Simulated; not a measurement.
Input:

Input:
```yaml
crystal:
  periodic: [false, false, false]
  atoms:
    - {symbol: C, position_ang: [1.57040445, -0.04344652, -0.03036290]}
    - {symbol: C, position_ang: [0.10254150, 0.01244007, 0.02963912]}
    - {symbol: C, position_ang: [-0.99963939, 0.60743053, 0.41802307]}
    - {symbol: C, position_ang: [-1.14161655, -0.63894360, -0.32741303]}
    - {symbol: H, position_ang: [1.92022337, -0.98806657, 0.39556240]}
    - {symbol: H, position_ang: [1.90552433, -0.02517291, -1.07068165]}
    - {symbol: H, position_ang: [2.03366708, 0.78345207, 0.50775717]}
    - {symbol: H, position_ang: [-1.47187100, 1.42186046, 0.93870261]}
    - {symbol: H, position_ang: [-1.57768374, -0.81695595, -1.31065798]}
basis:
  gaussian:
    orbitals: def2-TZVPD
hamiltonian:
  xc: {name: PBE0}
magnetization: {spin_polarized: true, initial_magnetization: 1}
output: {forces: true}
```

Question: Which total energy does the run end on?

Answer: -155.14345 Eh (PBE0/def2-TZVPD). The basis has 193 functions.

It need not be the lowest isomer of its formula.
